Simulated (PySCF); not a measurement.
Harmonic spectrum computed at PBE0 in the def2-TZVP basis family (core potentials from Rb on, PySCF, no spin–orbit coupling):

```tsv
ω (cm⁻¹)	IR (km/mol)
668	29.4
1143	62.7
1990	91.4
```

**Question.** Which molecule gave it? In each, all ligands are bound to the one heavy central atom.
A. HThN (singlet)
B. HMoN (triplet)
C. HWN (triplet)
D. HOsN (singlet)

**Answer.** C. It has Cs symmetry with W–H 1.704 Å, W–N 1.653 Å.

Cost: 4 timed runs behind this (inputs of 3 atoms) needed 14 to 39 s of wall time each, on 2 to 4 threads of Arm Neoverse N1 or Arm Neoverse V1 (where recorded). Some hosts were shared with other jobs.
